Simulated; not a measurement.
Consider the ligand exchange at the Si–S bond: `CS[SiH](N)Cl` + HCl → `N[SiH](Cl)Cl` + CH₃SH.

Calculated with an electronic-structure code (gas phase, PBE0-D4/def2-TZVP geometries, no zero-point term in ΔE). CBS: MP2 limit from def2 TZ/QZ plus the TZ coupled-cluster correction, frozen cores. This one scheme is used for every species. DFT in def2-TZVPP. B3LYP here is the variant with VWN-RPA as its local correlation; programs differ in this. HSE06 is defined as in plane-wave codes. Each species was taken in one conformer, which may not be the lowest.

```json
{"level": "revPBE-D4", "ΔE (kcal/mol)": "-6.9"}
{"level": "B3LYP-D4", "ΔE (kcal/mol)": "-8.5"}
{"level": "r2SCAN0-D4", "ΔE (kcal/mol)": "-8.9"}
{"level": "B2PLYP", "ΔE (kcal/mol)": "-9.9"}
{"level": "HSE06", "ΔE (kcal/mol)": "-9.2"}
{"level": "HF/def2-TZVPP", "ΔE (kcal/mol)": "-12.6"}
{"level": "SCS-MP2/def2-QZVPP", "ΔE (kcal/mol)": "-9.2"}
{"level": "MP2/CBS(def2)", "ΔE (kcal/mol)": "-8.2"}
```

Q: What does CCSD(T)/CBS give? (Estimate.)

A: The calculation gave: -8.4 kcal/mol. The listed levels differ from it by 1.5, -0.1, -0.5, -1.5, -0.8, -4.2, -0.8, 0.2 kcal/mol.

Q: What do rigid-rotor, harmonic-oscillator terms from PBE0-D4/def2-TZVP frequencies (298.15 K, 1 bar) make of the CCSD(T)/CBS value? (Estimate.)

A: Computed: ΔZPE = +0.9 kcal/mol, ΔH = -8.2 kcal/mol, ΔS = 18 J/(mol·K), ΔG = -9.5 kcal/mol.

Largest T1 diagnostic among the species: 0.010.

In def2-TZVPP, CCSD(T) changes the Hartree–Fock value by +4.2 kcal/mol (the triples alone add +0.7 kcal/mol) and MP2 changes it by +4.4 kcal/mol. Leaving LDA and LC-ωPBE aside and taking each functional with its dispersion term where it has one, the values spread over 3.0 kcal/mol, from B2PLYP to revPBE-D4. LDA lies +1.5 kcal/mol from PBE without D4. The D4 term adds +2.2 kcal/mol with B3LYP and +1.3 kcal/mol with PBE0; it sums over pairs of atoms, weighted by their polarisabilities, and B3LYP, whose exchange is more repulsive, gets the larger term.

CCSD(T)/CBS has its own doubt, a few kJ/mol and more with outer-core shells, so smaller differences from it don't rank the levels.

Wall-clock times of runs on species here (2 to 11 atoms): revPBE-D4/def2-TZVPP single point (4 runs), 0.2 to 2 s each; PBE0-D4/def2-TZVPP single point (4 runs), 0.2 to 3.3 s each; CCSD(T)/def2-QZVPP single point (2 runs), 0.95 to 14 s each; PBE0-D4/def2-TZVP vibrational analysis (4 runs), 1.5 s to 2.6 min each. They ran on 2 to 4 threads of various AMD EPYC, Arm Neoverse and Intel Xeon processors (where recorded). Some hosts were shared, and the program was a development build.
